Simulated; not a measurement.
Cl₄F₂In₂, singlet, geometry from GFN2-xTB (such geometries of metal compounds can be far from the true shape) (all electrons, no relativity); PBE/3-21G.

Input for the program:
Input:
```yaml
crystal:
  periodic: [false, false, false]
  atoms:
    - {symbol: In, position_ang: [1.75831238, -0.00995828, -0.01156671]}
    - {symbol: In, position_ang: [-1.75831238, 0.00995828, 0.01156671]}
    - {symbol: F, position_ang: [0.00783314, 1.39007443, -0.00602062]}
    - {symbol: Cl, position_ang: [2.46167576, -0.00458415, 2.14435383]}
    - {symbol: Cl, position_ang: [2.43314645, -0.02313790, -2.17655345]}
    - {symbol: F, position_ang: [-0.00783314, -1.39007443, 0.00602062]}
    - {symbol: Cl, position_ang: [-2.43314645, 0.02313790, 2.17655345]}
    - {symbol: Cl, position_ang: [-2.46167576, 0.00458415, -2.14435383]}
basis:
  gaussian:
    orbitals: 3-21G.json
    occupation: {up: {"Ag": 20, "Au": 4, "B1g": 6, "B1u": 19, "B2g": 8, "B2u": 13, "B3g": 12, "B3u": 10}, down: {"Ag": 20, "Au": 4, "B1g": 6, "B1u": 19, "B2g": 8, "B2u": 13, "B3g": 12, "B3u": 10}}
hamiltonian:
  xc: pbe
```
The basis file holds 3-21G in the JSON format of the Basis Set Exchange.

Task: What does the program print? Leave out banner, timings and long lists.

Result: 
```
Functional definition: PBE
the irreps are read with x along [-0.006, -1.000, 0.004], y along [0.007, 0.004, 1.000] and z along [-1.000, 0.006, 0.007] of the geometry given
1840 factors; their error is unknown
mean field evaluation 1: about -366324.9233 eV, gradient 4.8e1 eV
mean field evaluation 2: about -366329.7466 eV, gradient 2.4e0 eV
mean field evaluation 4: about -366329.6293 eV, gradient 1.9e-1 eV
mean field evaluation 8: about -366329.6293 eV, gradient 3.0e-6 eV
mean field -366329.62934627 eV, -13462.3655713343 hartree, gradient 3.0e-6 eV, S^2 0.000000; 0 other end points of the search recorded, 0 dependent functions left out
reference -366329.62940223 eV, -13462.3655733908 hartree; 92, 92 occupied and 44, 44 virtual orbitals, 1840 factors
Total energy: -366329.62940223 eV, -13462.3655733908 hartree
```
